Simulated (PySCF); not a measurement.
Structure problem from calculated spectra and properties.

Formula: C6H8F3P.

* Valence photoelectron: vertical ionisation energy: 7.36 eV [ΔSCF PBE0/def2-SVPD]
* Polarisability: 102.7 au [PBE0/def2-SVPD]
* NMR, other nuclei: isotropic shieldings of nuclei other than C and H, by class: 269 (1 F), 291 (1 F), 370 (1 F), 473 (1 P) ppm [GIAO PBE0/pcSseg-1]
* Triplet: lowest triplet excitation (Tamm–Dancoff): 3.42 eV [TDA PBE0/def2-SVPD]
* Rotational structure: rotational constants A, B, C: 1.756, 0.742, 0.680 GHz [PBE0-D3(BJ)/def2-SVP]
* 13C NMR: chemical shifts (computed TMS as zero) by class: 166.5 (1 C), 139.8 (1 C), 31.6 (1 C), 21.6 (1 C), 14.6 (1 C), -17.7 (1 C) ppm [GIAO PBE0/pcSseg-1]

Electronic properties: PySCF, gas phase, density fitting. Levels stand in brackets. Isolated species at its PBE0-D3(BJ)/def2-SVP geometry (one conformer only). Each NMR value is the plain mean over a class of atoms that symmetry, rotation or inversion makes alike.

Q: Propose a structure and show how it fits.

A: Numbering: `[CH2:1]=[P@@:2]1([C:3]([F:4])=[C:5]([F:6])[F:7])[CH2:8][C@H:9]1[CH3:10]`. 6 carbons fall into 6 classes; from least to most shielded: =CF2 carbon [C5] (166.5 ppm), vinylic C–F carbon [C3] (139.8 ppm), ring sp3 carbon bound to phosphorus [C9] (31.6 ppm), ring sp3 carbon bound to phosphorus [C8] (21.6 ppm), methyl carbon [C10] (14.6 ppm), carbon bonded to P and 2 H [C1] (-17.7 ppm). The other shieldings belong to: 269 ppm, vinyl fluorine [F7]; 291 ppm, vinyl fluorine [F6]; 370 ppm, vinyl fluorine [F4]; 473 ppm, phosphorus bonded to 4 C [P2]. The first electron is taken from the HOMO, whose largest Löwdin shares are 0.53 on the carbon bonded to P and 2 H, 0.18 on the phosphorus bonded to 4 C and 0.07 on each of 2 atoms of one kind (hydrogen on carbon). The optimised geometry has point group C1 and is an asymmetric top. Structure: `C=[P@@]1(C(F)=C(F)F)C[C@H]1C`. The assignments are read from this structure; whether some other isomer fits the data as well wasn't checked. The mirror image fits equally.

Conformer computed: `[CH2:1]=[P@@:2]1([C:3]([F:4])=[C:5]([F:6])[F:7])[CH2:8][C@H:9]1[CH3:10]`: C1–P2–C3–F4 98°.

Wall time of the runs with 18 atoms in the input: PBE0/pcSseg-1 NMR shielding, 74 s; TDDFT PBE0/def2-SVPD, 4.6 min; PBE0-D3(BJ)/def2-SVP geometry optimisation, 8.5 min. They ran on one thread of Arm Neoverse N1. The times give a sense of scale, and aren't a controlled comparison. The hosts were shared with other jobs.
